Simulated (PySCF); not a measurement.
# [AtF2]-: map over both bonds

Method: PBE0/[At def2-TZVPD with ECP60, F def2-TZVPD], scalar-relativistic core potentials, density fitting, no spin–orbit coupling, PySCF.

Rigid scan from the singlet minimum (At–F 2.170 Å (×2); F–At–F 180.0°). Coordinate: rows scale the first bond (At–F), columns the second (At–F). Energies in kJ/mol from the minimum.

(1) Give the energy map for rows 0.94, 0.97, 1.00, 1.04, 1.09, 1.15 and columns 0.94, 0.97, 1.00, 1.04, 1.09, 1.15.

(2) And the size of the dipole moment (D, about the centre of mass) on the same grid?

Answers

(1) 
| scale \ scale | 0.94 | 0.97 | 1.00 | 1.04 | 1.09 | 1.15 |
| --- | --- | --- | --- | --- | --- | --- |
| 0.94 | 27.2 | 16.1 | 11.6 | 12.9 | 22.2 | 39.7 |
| 0.97 | 16.1 | 6.1 | 2.6 | 5.1 | 15.8 | 34.6 |
| 1.00 | 11.6 | 2.6 | 0.0 | 3.6 | 15.5 | 35.6 |
| 1.04 | 12.9 | 5.1 | 3.6 | 8.6 | 21.9 | 43.4 |
| 1.09 | 22.2 | 15.8 | 15.5 | 21.9 | 36.8 | 59.9 |
| 1.15 | 39.7 | 34.6 | 35.6 | 43.4 | 59.9 | 84.7 |

(2) 
```tsv
scale \ scale	0.94	0.97	1.00	1.04	1.09	1.15
0.94	0.00	0.52	1.03	1.69	2.48	3.39
0.97	0.52	0.00	0.51	1.16	1.95	2.86
1.00	1.03	0.51	0.00	0.66	1.45	2.35
1.04	1.68	1.16	0.66	0.00	0.79	1.69
1.09	2.48	1.95	1.45	0.79	0.00	0.90
1.15	3.39	2.86	2.35	1.69	0.90	0.00
```

Spin–orbit coupling, left out here, can matter for elements this heavy.

The PySCF run behind this (3 atoms in its input) needed 64 s of wall time on 4 threads (processor not recorded).
